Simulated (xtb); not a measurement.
xtb was given this input:
```
$ xtb mol.xyz --gfn 2 --chrg -1 --uhf 1 --alpb toluene --json

# file mol.xyz
6

Cl     2.22611663     0.55357703     0.15462765
C      0.96945753    -0.61913108    -0.06209815
C     -0.26929125    -0.35778945     0.36819423
Cl    -1.12701225     1.49269630    -0.33717137
Cl    -1.42499971    -1.61107533     0.10439553
H      1.33922314    -1.53684296    -0.50805756
```

### Question
Give the total energy at the level GFN2-xTB with ALPB(toluene) run with xtb.

### Answer
-18.6642 Eh

### Question
What partial charges in atom order does GFN2-xTB with ALPB(toluene) give?

### Answer
Cl1 -0.24, C2 0.01, C3 -0.01, Cl4 -0.55, Cl5 -0.23, H6 0.01
